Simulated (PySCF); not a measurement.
H3As, charge -1, doublet, at the geometry of the source list (a state made from the parent by changing its charge; the spin is typed, not shown lowest); PySCF with PBE0/cc-pVDZ, IEF-PCM(water).

A correct input:

The PySCF input:
```python
from pyscf import gto, scf, dft, solvent

mol = gto.Mole()
mol.atom = '''
    As    0.008800   -0.006900    0.656000
    H    -0.712800   -0.981800   -0.219600
    H    -0.500400    1.109100   -0.200300
    H     1.204400   -0.120400   -0.236100
'''
mol.basis = 'cc-pvdz'
mol.charge = -1
mol.spin = 1
mol.verbose = 4
mol.build()

mf = dft.UKS(mol)
mf.xc = 'pbe0'
mf = mf.PCM()
mf.with_solvent.method = 'IEF-PCM'
mf.with_solvent.eps = 78.3553
mf.kernel()
```

It converges to -2237.34440 Eh.

Edit:
```diff
 mf.with_solvent.method = 'IEF-PCM'
-mf.with_solvent.eps = 78.3553
+mf.with_solvent.eps = 1.78
 mf.kernel()
```

What does the program do after this edit?

The optical dielectric constant of water was typed for the static one. The run ends without an error, but with the wrong result: -2237.28524 Eh against -2237.34440 Eh for the correct input (37.13 kcal/mol).

Edit:
```diff
 mf.with_solvent.method = 'IEF-PCM'
-mf.with_solvent.eps = 78.3553
+mf.with_solvent.eps = 'water'
 mf.kernel()
```

Predict the outcome of the edited job.

Eps was given the solvent's name. The program stops before any SCF cycle: `TypeError: unsupported operand type(s) for -: 'str' and 'float'`.
